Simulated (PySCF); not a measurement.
Isomers of C6H12BP, mass 126.077 u with the commonest isotopes. Level of theory: PBE0-D3(BJ)/def2-SVP geometry optimisation, gas phase in PySCF. One conformer each, none proved a minimum here; rigid rotors.

Question: Order these by rotational constant C, smallest first.
A. `[BH3-:1][P+:2]1([C:3]#[C:4][CH3:5])[CH2:6][CH2:7][CH2:8]1` with B1–P2–C6–C7 137°, P2–C6–C7–C8 -19°, C6–C7–C8–P2 19°, B1–P2–C8–C7 -137°
B. `[CH3:1][B:2]([CH3:3])[P:4]1[CH:5]=[CH:6][CH2:7][CH2:8]1` with C1–B2–P4–C5 43°, B2–P4–C5–C6 101°, C5–C6–C7–C8 19°, C6–C7–C8–P4 -23°, B2–P4–C8–C7 -89°
C. `[BH3-:1][P+:2]1([CH2:3][C:4]#[CH:5])[CH2:6][CH2:7][CH2:8]1` with B1–P2–C3–C4 179°, B1–P2–C6–C7 131°, P2–C6–C7–C8 -10°, C6–C7–C8–P2 10°, B1–P2–C8–C7 -132°
D. `[BH3-][P+]1(C)C=CCC=C1`

Answer: A (880.5 MHz), B (1057 MHz), C (1106 MHz), D (1239 MHz).

Question: Order these by out-of-plane moment Σ m c² = (Ia + Ib − Ic)/2, largest first.
A. `[CH3:1][B:2]([CH3:3])[P:4]1[CH:5]=[CH:6][CH2:7][CH2:8]1` with C1–B2–P4–C5 43°, B2–P4–C5–C6 101°, C5–C6–C7–C8 19°, C6–C7–C8–P4 -23°, B2–P4–C8–C7 -89°
B. `[BH3-:1][P+:2]1([C:3]#[C:4][CH3:5])[CH2:6][CH2:7][CH2:8]1` with B1–P2–C6–C7 137°, P2–C6–C7–C8 -19°, C6–C7–C8–P2 19°, B1–P2–C8–C7 -137°
C. `[BH3-:1][P+:2]1([CH2:3][C:4]#[CH:5])[CH2:6][CH2:7][CH2:8]1` with B1–P2–C3–C4 179°, B1–P2–C6–C7 131°, P2–C6–C7–C8 -10°, C6–C7–C8–P2 10°, B1–P2–C8–C7 -132°
D. `[BH3-][P+]1(C)C=CCC=C1`

Answer: D (76.69 u·Å²), A (57.45 u·Å²), C (50.15 u·Å²), B (48.98 u·Å²).

Question: Order these by dipole moment, largest first.
A. `[CH3:1][B:2]([CH3:3])[P:4]1[CH:5]=[CH:6][CH2:7][CH2:8]1` with C1–B2–P4–C5 43°, B2–P4–C5–C6 101°, C5–C6–C7–C8 19°, C6–C7–C8–P4 -23°, B2–P4–C8–C7 -89°
B. `[BH3-:1][P+:2]1([CH2:3][C:4]#[CH:5])[CH2:6][CH2:7][CH2:8]1` with B1–P2–C3–C4 179°, B1–P2–C6–C7 131°, P2–C6–C7–C8 -10°, C6–C7–C8–P2 10°, B1–P2–C8–C7 -132°
C. `C1[P+](C)(C=CCC=1)[BH3-]`
D. `[BH3-:1][P+:2]1([C:3]#[C:4][CH3:5])[CH2:6][CH2:7][CH2:8]1` with B1–P2–C6–C7 137°, P2–C6–C7–C8 -19°, C6–C7–C8–P2 19°, B1–P2–C8–C7 -137°

Answer: C (6.05 D), D (5.66 D), B (4.78 D), A (1.53 D).

| SMILES | point group | Ia (u·Å²) | Ib (u·Å²) | Ic (u·Å²) | κ | μa (D) | μb (D) | μc (D) |
| --- | --- | --- | --- | --- | --- | --- | --- | --- |
| [BH3-][P+]1(C)C=CCC=C1 | Cs | 187.47 | 373.74 | 407.83 | -0.84 | 4.72 | 0.01 | 3.79 |
| [BH3-][P+]1(C#CC)CCC1 | – | 203.50 | 468.43 | 573.99 | -0.75 | 2.32 | 5.17 | 0.01 |
| CB(C)P1C=CCC1 | C1 | 192.73 | 400.33 | 478.16 | -0.74 | 0.25 | 0.28 | 1.48 |
| [BH3-][P+]1(CC#C)CCC1 | – | 212.21 | 345.04 | 456.96 | -0.44 | 4.03 | 2.58 | 0.02 |

Timing: 4 timed runs behind this (PBE0-D3(BJ)/def2-SVP geometry optimisation; inputs of 20 atoms) took 2.1 to 5.1 min of wall time each, on one thread of various Arm Neoverse processors. The hosts were shared with other jobs.
